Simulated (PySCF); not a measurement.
PySCF input file for CaO2, SMILES [O]1[O][Ca]1, PBE/def2-TZVPD. Coordinates come from a PBE0-D3(BJ)/def2-TZVP optimisation.

```python
import numpy as np
from pyscf import gto, scf, dft, lo
from pyscf.data import radii
from pyscf.prop.polarizability import rks as pol

mol = gto.M(
    atom='''
    Ca    0.00000000    0.00000000    0.80875289
    O     0.00000000   -0.74238043   -1.01094112
    O     0.00000000    0.74238043   -1.01094112
    ''',
    basis='def2-TZVPD',
    charge=0,
    spin=0,
    symmetry=True,
    max_memory=1600,
    verbose=4,
)
mf = dft.RKS(mol, xc='pbe').density_fit(auxbasis='def2-universal-jkfit')
mf.grids.level = 3
mf.conv_tol = 1e-10
mf.max_cycle = 100
mf.kernel()
mf.analyze()

# [left out here: the lines that compute and print the populations, bond orders and multipoles]
```

Program output:

```
PySCF version 2.14.0

[INPUT] verbose = 4
[INPUT] num. atoms = 3
[INPUT] num. electrons = 36
[INPUT] charge = 0
[INPUT] spin (= nelec alpha-beta = 2S) = 0
[INPUT] symmetry True subgroup None
[INPUT] Mole.unit = angstrom
[INPUT] Symbol           X                Y                Z      unit          X                Y                Z       unit  Magmom
[INPUT]  1 Ca     0.000000000000   0.000000000000   0.808752890000 AA    0.000000000000   0.000000000000   1.528321464550 Bohr   0.0
[INPUT]  2 O      0.000000000000  -0.742380430000  -1.010941120000 AA    0.000000000000  -1.402895692937  -1.910401844861 Bohr   0.0
[INPUT]  3 O      0.000000000000   0.742380430000  -1.010941120000 AA    0.000000000000   1.402895692937  -1.910401844861 Bohr   0.0

nuclear repulsion = 108.973128981805
point group symmetry = C2v
symmetry origin: [ 0.00000000e+00  0.00000000e+00 -6.29908708e-09]
symmetry axis x: [1. 0. 0.]
symmetry axis y: [0. 1. 0.]
symmetry axis z: [0. 0. 1.]
num. orbitals of irrep A1 = 44
num. orbitals of irrep A2 = 16
num. orbitals of irrep B1 = 21
num. orbitals of irrep B2 = 35
number of shells = 42
number of NR pGTOs = 183
number of NR cGTOs = 116
basis = def2-TZVPD
ecp = {}


[settings echo left out]
init E= -827.751280561722
HOMO (A2) = -0.352933068398216  LUMO (B2) = -0.170876367703691  gap/eV = 4.95402
cycle= 1 E= -827.419168236806  delta_E= 0.332  |g|= 1.03  |ddm|= 2.29
HOMO (A1) = -0.0348969597970444  LUMO (B1) = -0.0298350830687211  gap/eV = 0.13774
cycle= 2 E= -813.944275859156  delta_E= 13.5  |g|= 6.12  |ddm|= 6.26
HOMO (A1) = -0.062354172052288  LUMO (A2) = -0.0598507776501045  gap/eV = 0.06812
cycle= 3 E= -826.689881389939  delta_E= -12.7  |g|= 1.71  |ddm|= 5.76
HOMO (A2) = -0.18740357196425  LUMO (A1) = -0.08950640158249  gap/eV = 2.66392
cycle= 4 E= -827.649356548583  delta_E= -0.959  |g|= 0.303  |ddm|= 2.46
HOMO (A2) = -0.124816352656779  LUMO (A1) = -0.0918940378155639  gap/eV = 0.89586
cycle= 5 E= -827.677029967633  delta_E= -0.0277  |g|= 0.0637  |ddm|= 0.338
HOMO (A2) = -0.107320731677096  LUMO (A1) = -0.08847905990973  gap/eV = 0.51271
cycle= 6 E= -827.677825021787  delta_E= -0.000795  |g|= 0.0228  |ddm|= 0.09
HOMO (A2) = -0.11120771737933  LUMO (A1) = -0.0900399468036284  gap/eV = 0.57600
cycle= 7 E= -827.677934606135  delta_E= -0.00011  |g|= 0.00225  |ddm|= 0.0229
HOMO (A2) = -0.111276291514089  LUMO (A1) = -0.0902282652808424  gap/eV = 0.57275
cycle= 8 E= -827.677935416547  delta_E= -8.1e-07  |g|= 0.000698  |ddm|= 0.00236
HOMO (A2) = -0.111323623104635  LUMO (A1) = -0.0902990419882457  gap/eV = 0.57211
cycle= 9 E= -827.67793551846  delta_E= -1.02e-07  |g|= 7.45e-05  |ddm|= 0.000695
HOMO (A2) = -0.111324802573439  LUMO (A1) = -0.0902966987010814  gap/eV = 0.57220
cycle= 10 E= -827.677935519635  delta_E= -1.17e-09  |g|= 4.15e-05  |ddm|= 9.05e-05
HOMO (A2) = -0.111324732434913  LUMO (A1) = -0.0902988668739155  gap/eV = 0.57214
cycle= 11 E= -827.677935520076  delta_E= -4.41e-10  |g|= 8.25e-06  |ddm|= 3.37e-05
HOMO (A2) = -0.111324080509571  LUMO (A1) = -0.0902987944483371  gap/eV = 0.57213
cycle= 12 E= -827.677935520087  delta_E= -1.08e-11  |g|= 1.68e-06  |ddm|= 8.69e-06
HOMO (A2) = -0.111323796324657  LUMO (A1) = -0.0902989979674018  gap/eV = 0.57211
Extra cycle  E= -827.677935520082  delta_E= 4.77e-12  |g|= 5.89e-06  |ddm|= 5.59e-06
converged SCF energy = -827.677935520082
**** SCF Summaries ****
Total Energy =                        -827.677935520081974
Nuclear Repulsion Energy =             108.973128981804606
One-electron Energy =                -1355.726945901634508
Two-electron Energy =                  419.075881399747914
Two-electron Coulomb Energy =          472.095009336694432
DFT Exchange-Correlation Energy =      -53.019127936946497
HOMO-LUMO gap [eV] =                     0.572113904091924
Wave-function symmetry = A1
occupancy for each irrep:     A1   A2   B1   B2
                               9    1    3    5
**** MO energy ****
MO #1 (A1 #1), energy= -144.260099072393 occ= 2
MO #2 (B2 #1), energy= -18.6849568026519 occ= 2
MO #3 (A1 #2), energy= -18.6849237211606 occ= 2
MO #4 (A1 #3), energy= -14.9694363245507 occ= 2
MO #5 (B1 #1), energy= -12.1731755705623 occ= 2
MO #6 (B2 #2), energy= -12.171315901059 occ= 2
MO #7 (A1 #4), energy= -12.1709836897951 occ= 2
MO #8 (A1 #5), energy= -1.60224445256387 occ= 2
MO #9 (A1 #6), energy= -0.969125218055183 occ= 2
MO #10 (B1 #2), energy= -0.928505185787792 occ= 2
MO #11 (B2 #3), energy= -0.924671972397558 occ= 2
MO #12 (A1 #7), energy= -0.81279958749117 occ= 2
MO #13 (B2 #4), energy= -0.623898946023928 occ= 2
MO #14 (A1 #8), energy= -0.296906283382761 occ= 2
MO #15 (B1 #3), energy= -0.248915957131318 occ= 2
MO #16 (A1 #9), energy= -0.237956507693447 occ= 2
MO #17 (B2 #5), energy= -0.140937080224273 occ= 2
MO #18 (A2 #1), energy= -0.111323796324657 occ= 2
MO #19 (A1 #10), energy= -0.0902989979674018 occ= 0
MO #20 (B2 #6), energy= -0.0291721153309368 occ= 0
MO #21 (B1 #4), energy= -0.0262817103966189 occ= 0
[...]
MO #55 (B2 #16), energy= 0.646972345076183 occ= 0
MO #56 (B1 #11), energy= 0.66276982003849 occ= 0
MO #57 (A1 #24), energy= 0.814242326805619 occ= 0
MO #58 (B2 #17), energy= 0.815649295325777 occ= 0
MO #59 (A2 #7), energy= 0.864562763086276 occ= 0
MO #60 (A1 #25), energy= 0.87759561241154 occ= 0
MO #61 (B2 #18), energy= 0.898617163854588 occ= 0
MO #62 (B1 #12), energy= 0.903888425409209 occ= 0
MO #63 (A1 #26), energy= 0.9443414136818 occ= 0
MO #64 (A1 #27), energy= 0.981430171203553 occ= 0
MO #65 (B2 #19), energy= 1.10571951622241 occ= 0
MO #66 (B2 #20), energy= 1.23995256114485 occ= 0
MO #67 (A1 #28), energy= 1.3507554099126 occ= 0
MO #68 (A2 #8), energy= 1.36161379704945 occ= 0
MO #69 (B1 #13), energy= 1.38726703545275 occ= 0
MO #70 (A1 #29), energy= 1.42863815280054 occ= 0
MO #71 (B1 #14), energy= 1.49599983741231 occ= 0
MO #72 (A1 #30), energy= 1.50906047071013 occ= 0
MO #73 (B2 #21), energy= 1.56024791099946 occ= 0
MO #74 (A1 #31), energy= 1.60187996232453 occ= 0
MO #75 (B1 #15), energy= 1.76611834139077 occ= 0
MO #76 (A1 #32), energy= 1.80401096448496 occ= 0
MO #77 (A2 #9), energy= 1.8135548227451 occ= 0
MO #78 (B2 #22), energy= 1.91299448192092 occ= 0
MO #79 (A2 #10), energy= 2.05471555941583 occ= 0
MO #80 (B2 #23), energy= 2.15652376684923 occ= 0
MO #81 (A1 #33), energy= 2.31184900666644 occ= 0
MO #82 (B2 #24), energy= 2.40946238819443 occ= 0
MO #83 (B1 #16), energy= 2.63281736180929 occ= 0
MO #84 (A1 #34), energy= 2.72544730861249 occ= 0
MO #85 (A2 #11), energy= 2.89268288221256 occ= 0
MO #86 (A1 #35), energy= 2.89868952708743 occ= 0
MO #87 (B2 #25), energy= 2.92301053064723 occ= 0
MO #88 (A1 #36), energy= 3.07012455872811 occ= 0
MO #89 (B2 #26), energy= 3.20512988750349 occ= 0
MO #90 (B2 #27), energy= 3.96395051266192 occ= 0
MO #91 (B1 #17), energy= 4.73136207436904 occ= 0
MO #92 (A1 #37), energy= 4.73924844277161 occ= 0
MO #93 (B1 #18), energy= 4.88564233911647 occ= 0
MO #94 (A1 #38), energy= 4.92411750409334 occ= 0
MO #95 (A1 #39), energy= 4.95763113747032 occ= 0
MO #96 (B1 #19), energy= 5.12749855709118 occ= 0
MO #97 (A2 #12), energy= 5.13079978458136 occ= 0
MO #98 (B2 #28), energy= 5.17814435487939 occ= 0
MO #99 (A1 #40), energy= 5.21902587052008 occ= 0
MO #100 (A2 #13), energy= 5.31508499356891 occ= 0
MO #101 (B2 #29), energy= 5.31993298952149 occ= 0
MO #102 (A2 #14), energy= 5.76907404257898 occ= 0
MO #103 (B2 #30), energy= 5.77454030826712 occ= 0
MO #104 (B2 #31), energy= 6.25770350622685 occ= 0
MO #105 (B1 #20), energy= 6.32192801011959 occ= 0
MO #106 (A1 #41), energy= 6.33303149366744 occ= 0
MO #107 (B1 #21), energy= 6.35378327545491 occ= 0
MO #108 (A2 #15), energy= 6.39960376522981 occ= 0
MO #109 (B2 #32), energy= 6.45245645920156 occ= 0
MO #110 (A1 #42), energy= 6.55324423228415 occ= 0
MO #111 (A2 #16), energy= 6.80826866551849 occ= 0
MO #112 (B2 #33), energy= 6.85064815800451 occ= 0
MO #113 (A1 #43), energy= 6.88527627354259 occ= 0
MO #114 (B2 #34), energy= 7.87339706402733 occ= 0
MO #115 (A1 #44), energy= 43.0555484131358 occ= 0
MO #116 (B2 #35), energy= 43.7025859277848 occ= 0
 ** Mulliken pop on meta-lowdin orthogonal AOs  **
 ** Mulliken pop  **
pop of  0 Ca 1s           2.00000
pop of  0 Ca 2s           1.99979
pop of  0 Ca 3s           1.99932
pop of  0 Ca 4s           0.14475
pop of  0 Ca 5s           0.00181
pop of  0 Ca 6s           0.00046
pop of  0 Ca 2px          1.99995
pop of  0 Ca 2py          1.99995
pop of  0 Ca 2pz          1.99995
pop of  0 Ca 3px          1.99839
pop of  0 Ca 3py          1.99764
pop of  0 Ca 3pz          1.99557
pop of  0 Ca 4px          0.00094
pop of  0 Ca 4py          0.00149
pop of  0 Ca 4pz          0.01154
pop of  0 Ca 5px          0.00064
pop of  0 Ca 5py          0.00050
pop of  0 Ca 5pz          0.00107
pop of  0 Ca 6px          0.00002
pop of  0 Ca 6py          0.00012
pop of  0 Ca 6pz          0.00053
pop of  0 Ca 3dxy         0.07304
pop of  0 Ca 3dyz         0.17959
pop of  0 Ca 3dz^2        0.06275
pop of  0 Ca 3dxz         0.03800
pop of  0 Ca 3dx2-y2      0.00780
pop of  0 Ca 4dxy         0.04555
pop of  0 Ca 4dyz         0.02038
pop of  0 Ca 4dz^2        0.00416
pop of  0 Ca 4dxz         0.00649
pop of  0 Ca 4dx2-y2      0.00150
pop of  0 Ca 5dxy         0.00012
pop of  0 Ca 5dyz         0.00501
pop of  0 Ca 5dz^2        0.00206
pop of  0 Ca 5dxz         0.00166
pop of  0 Ca 5dx2-y2      0.00025
pop of  1 O 1s            1.99993
pop of  1 O 2s            1.87379
pop of  1 O 3s            0.00531
pop of  1 O 4s            0.00125
pop of  1 O 5s            0.00143
pop of  1 O 6s            0.00053
pop of  1 O 2px           1.88404
pop of  1 O 2py           1.05553
pop of  1 O 2pz           1.81814
pop of  1 O 3px           0.01429
pop of  1 O 3py           0.00079
pop of  1 O 3pz           0.00544
pop of  1 O 4px           0.00011
pop of  1 O 4py           0.00018
pop of  1 O 4pz           0.00190
pop of  1 O 5px           0.00090
pop of  1 O 5py           0.00081
pop of  1 O 5pz           0.00136
pop of  1 O 3dxy          0.00264
pop of  1 O 3dyz          0.00316
pop of  1 O 3dz^2         0.00325
pop of  1 O 3dxz          0.00326
pop of  1 O 3dx2-y2       0.00178
pop of  1 O 4dxy          0.00286
pop of  1 O 4dyz          0.00182
pop of  1 O 4dz^2         0.00076
pop of  1 O 4dxz          0.00303
pop of  1 O 4dx2-y2       0.00028
pop of  1 O 5dxy          0.00470
pop of  1 O 5dyz          0.00272
pop of  1 O 5dz^2         0.00021
pop of  1 O 5dxz          0.00166
pop of  1 O 5dx2-y2       0.00036
pop of  1 O 4f-3          0.00010
pop of  1 O 4f-2          0.00002
pop of  1 O 4f-1          0.00004
pop of  1 O 4f+0          0.00006
pop of  1 O 4f+1          0.00002
pop of  1 O 4f+2          0.00007
pop of  1 O 4f+3          0.00007
pop of  2 O 1s            1.99993
pop of  2 O 2s            1.87379
pop of  2 O 3s            0.00531
pop of  2 O 4s            0.00125
pop of  2 O 5s            0.00143
pop of  2 O 6s            0.00053
pop of  2 O 2px           1.88404
pop of  2 O 2py           1.05553
pop of  2 O 2pz           1.81814
pop of  2 O 3px           0.01429
pop of  2 O 3py           0.00079
pop of  2 O 3pz           0.00544
pop of  2 O 4px           0.00011
pop of  2 O 4py           0.00018
pop of  2 O 4pz           0.00190
pop of  2 O 5px           0.00090
pop of  2 O 5py           0.00081
pop of  2 O 5pz           0.00136
pop of  2 O 3dxy          0.00264
pop of  2 O 3dyz          0.00316
pop of  2 O 3dz^2         0.00325
pop of  2 O 3dxz          0.00326
pop of  2 O 3dx2-y2       0.00178
pop of  2 O 4dxy          0.00286
pop of  2 O 4dyz          0.00182
pop of  2 O 4dz^2         0.00076
pop of  2 O 4dxz          0.00303
pop of  2 O 4dx2-y2       0.00028
pop of  2 O 5dxy          0.00470
pop of  2 O 5dyz          0.00272
pop of  2 O 5dz^2         0.00021
pop of  2 O 5dxz          0.00166
pop of  2 O 5dx2-y2       0.00036
pop of  2 O 4f-3          0.00010
pop of  2 O 4f-2          0.00002
pop of  2 O 4f-1          0.00004
pop of  2 O 4f+0          0.00006
pop of  2 O 4f+1          0.00002
pop of  2 O 4f+2          0.00007
pop of  2 O 4f+3          0.00007
 [note: PySCF takes these on meta-Lowdin orbitals]
 ** Mulliken atomic charges  **
charge of    0Ca =      1.39721
charge of    1O =     -0.69861
charge of    2O =     -0.69861
Dipole moment(X, Y, Z, Debye):  0.00000, -0.00000,  9.57259
Mulliken charges [ 1.1682 -0.5841 -0.5841] spin [0. 0. 0.]
lowdin charges [ 1.2337 -0.6169 -0.6169] spin [0. 0. 0.]
meta_lowdin charges [ 1.3972 -0.6986 -0.6986] spin [0. 0. 0.]
IAO charges [ 1.8537 -0.9268 -0.9268] spin [0. 0. 0.]
bond order Ca1-O2: Mayer 0.728, Wiberg (Lowdin) 1.375
bond order Ca1-O3: Mayer 0.728, Wiberg (Lowdin) 1.375
bond order O2-O3: Mayer 0.556, Wiberg (Lowdin) 2.437
dipole / D [0.     0.     9.5726] traceless quadrupole (Buckingham) / D A [[ 1.955   0.      0.    ]
 [ 0.     -3.1857  0.    ]
 [ 0.      0.      1.2308]]
ESP charges [ 1.0573 -0.5286 -0.5286]
Isotropic polarizability 38.802604534
Polarizability anisotropy 17.716849585
```

Self-consistency was reached.
